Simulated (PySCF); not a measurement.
H$_{6}$Al$_{2}$, singlet, geometry from GFN2-xTB (such geometries of metal compounds can be far from the true shape); PySCF with WB97X/def2-SVP.

Input for PySCF:
```python
from pyscf import gto, scf, dft

mol = gto.M(
    atom='''
Al    1.293408    0.006944    0.062866
Al   -1.291705   -0.007451   -0.091367
H     0.027965    1.162279   -0.577201
H     1.134105    0.034148    1.608813
H     2.682285    0.000540   -0.637186
H     0.038494   -1.182064   -0.534863
H    -1.317652    0.020495    1.462536
H    -2.587338   -0.028805   -0.951583
''',
    basis='def2-svp',
    charge=0,
    spin=0,
    verbose=4,
)

mf = dft.RKS(mol)
mf.xc = 'wb97x'
mf.grids.atom_grid = (99, 590)
mf.grids.prune = None
mf.kernel()
```

Task: What does PySCF print? Leave out banner, timings and long lists.

Result: 
```
PySCF version 2.14.0

[INPUT] verbose = 4
[INPUT] num. atoms = 8
[INPUT] num. electrons = 32
[INPUT] charge = 0
[INPUT] spin (= nelec alpha-beta = 2S) = 0
[INPUT] symmetry False subgroup None
[INPUT] Mole.unit = angstrom
[INPUT] Symbol           X                Y                Z      unit          X                Y                Z       unit  Magmom
[INPUT]  1 Al     1.293408000000   0.006944000000   0.062866000000 AA    2.444186887321   0.013122258209   0.118799522547 Bohr   0.0
[INPUT]  2 Al    -1.291705000000  -0.007451000000  -0.091367000000 AA   -2.440968683731  -0.014080349354  -0.172658606823 Bohr   0.0
[INPUT]  3 H      0.027965000000   1.162279000000  -0.577201000000 AA    0.052846191073   2.196388990333  -1.090751808825 Bohr   0.0
[INPUT]  4 H      1.134105000000   0.034148000000   1.608813000000 AA    2.143147846500   0.064530367702   3.040215955640 Bohr   0.0
[INPUT]  5 H      2.682285000000   0.000540000000  -0.637186000000 AA    5.068784038029   0.001020452107  -1.204107030407 Bohr   0.0
[INPUT]  6 H      0.038494000000  -1.182064000000  -0.534863000000 AA    0.072743117439  -2.233777221708  -1.010744584163 Bohr   0.0
[INPUT]  7 H     -1.317652000000   0.020495000000   1.462536000000 AA   -2.490001407485   0.038729936923   2.763792487317 Bohr   0.0
[INPUT]  8 H     -2.587338000000  -0.028805000000  -0.951583000000 AA   -4.889360211680  -0.054433561018  -1.798231254792 Bohr   0.0

nuclear repulsion = 78.0267202918998
number of shells = 34
number of NR pGTOs = 114
number of NR cGTOs = 66
basis = def2-svp
ecp = {}

******** <class 'pyscf.dft.rks.RKS'> ********
method = RKS
initial guess = minao
damping factor = 0
level_shift factor = 0
DIIS = <class 'pyscf.scf.diis.CDIIS'>
diis_start_cycle = 1
diis_space = 8
diis_damp = 0
SCF conv_tol = 1e-09
SCF conv_tol_grad = None
SCF max_cycles = 50
direct_scf = True
direct_scf_tol = 1e-13
XC library pyscf.dft.libxc version 7.1.2
    S. Lehtola, C. Steigemann, M. J. T. Oliveira, and M. A. L. Marques,  SoftwareX 7, 1–5 (2018)
XC functionals = wb97x
    J.-D. Chai and M. Head-Gordon,  J. Chem. Phys. 128, 084106 (2008)
radial grids:
    Treutler-Ahlrichs [JCP 102, 346 (1995); DOI:10.1063/1.469408] (M4) radial grids

becke partition: Becke, JCP 88, 2547 (1988); DOI:10.1063/1.454033
pruning grids: None
grids dens level: 3
symmetrized grids: False
atomic radii adjust function: <function treutler_atomic_radii_adjust>
User specified grid scheme (99, 590)
small_rho_cutoff = 0
Set gradient conv threshold to 3.16228e-05
Initial guess from minao.
tot grids = 467280
init E= -487.883128203714
  HOMO = -0.321556059789843  LUMO = -0.00560209558615732  gap/eV = 8.59755
cycle= 1 E= -488.235201102888  delta_E= -0.352  |g|= 0.201  |ddm|= 2.23
  HOMO = -0.384341743934251  LUMO = 0.0198119754192758  gap/eV = 10.99758
cycle= 2 E= -488.254762751804  delta_E= -0.0196  |g|= 0.0435  |ddm|= 0.362
  HOMO = -0.384311270333544  LUMO = 0.0344654521950476  gap/eV = 11.39550
cycle= 3 E= -488.255972931307  delta_E= -0.00121  |g|= 0.0126  |ddm|= 0.125
  HOMO = -0.385012399144284  LUMO = 0.0331731177089414  gap/eV = 11.37941
cycle= 4 E= -488.256081304012  delta_E= -0.000108  |g|= 0.00147  |ddm|= 0.0377
  HOMO = -0.384828537801166  LUMO = 0.0330928808730433  gap/eV = 11.37222
cycle= 5 E= -488.256083788851  delta_E= -2.48e-06  |g|= 0.000297  |ddm|= 0.00648
  HOMO = -0.384908532091172  LUMO = 0.033089602624981  gap/eV = 11.37431
cycle= 6 E= -488.256083904376  delta_E= -1.16e-07  |g|= 6.64e-05  |ddm|= 0.00149
  HOMO = -0.384893446318044  LUMO = 0.0330957166509576  gap/eV = 11.37406
cycle= 7 E= -488.256083909996  delta_E= -5.62e-09  |g|= 1.26e-05  |ddm|= 0.000355
  HOMO = -0.38489544260793  LUMO = 0.0330948881035056  gap/eV = 11.37410
cycle= 8 E= -488.2560839102  delta_E= -2.04e-10  |g|= 1.7e-06  |ddm|= 6.67e-05
  HOMO = -0.384895321835003  LUMO = 0.0330948993477644  gap/eV = 11.37409
Extra cycle  E= -488.256083910208  delta_E= -7.5e-12  |g|= 6.01e-07  |ddm|= 5.24e-06
converged SCF energy = -488.256083910208
```
